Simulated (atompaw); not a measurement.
**Ranking PAW (atompaw) potentials for protactinium (Pa)**

All share these settings but for the change named:

atompaw 4.2.0.5 input, output lines left out:

```
Pa 91
LDA-PW scalarrelativistic loggrid 2001 logderivrange -9 5 351
7 7 6 5 0 0
7 0 1.5
7 1 0
6 2 1
5 3 2
0 0 0
c
c
c
c
c
v
v
c
c
c
c
v
v
c
c
v
v
c
v
3
3.00 2.70 2.20 2.85
n
n
n
y
4.15
n
custom polynom vanderbiltortho besselshape
4 -0.5 ultrasoft
2.80
3.00
2.55
3.00
1.30
3.00
2.15
3.00
```

Cutoff: the first of the cutoffs (Ry, on a coarse ladder) from which the occupation-weighted sum of valence levels, in a spherical-Bessel basis at the reference potential, stays within 10 and 1 mRy of its value at 400 Ry; the density cutoff is not measured.

The base gives 100 Ry.

Of 12 variants that were run, those that failed, showed a ghost or another fault, or gave nearly equal values are left out.

A variant can come out equal or close to the base.

Task: Rank these variants from softest to hardest (loose cutoff).
A. all radii scaled by about 1.20 (s 3.38, p 3.06, d 1.56, f 2.58 bohr); local potential ultrasoft scheme with l = 4 at -0.5 Ry, radius 2.64 bohr; augmentation besselshape compensation charge, radius 3.26 bohr; PAW radius 3.62 bohr; waves and projectors: custom polynom vanderbiltortho; core correction smooth core density matched at 3.44 bohr
B. wave 5f (bound): rc 2.15 bohr becomes 5f (bound): rc 1.72 bohr
C. core [Xe] 4f14 5d10, valence charge 13; reference 5f2 6s2 6p6 6d0 7s0 7p0; waves now 6s (bound): rc 2.15 bohr; 7s (bound): rc 3.00 bohr; 6p (bound): rc 2.20 bohr; 7p (bound): rc 3.00 bohr; 6d (bound): rc 3.00 bohr; 6d channel at 0.8 Ry: rc 3.00 bohr; 5f (bound): rc 1.90 bohr; 5f channel at 2.85 Ry: rc 3.00 bohr; local potential ultrasoft scheme with l = 4 at -0.5 Ry, radius 2.55 bohr; core correction smooth core density matched at 1.75 bohr

Result: C (35 Ry), A (70 Ry), B (100 Ry).

Cost: 4 timed runs behind this took 8.6 to 12 s of wall time each, on one thread (processor not recorded).
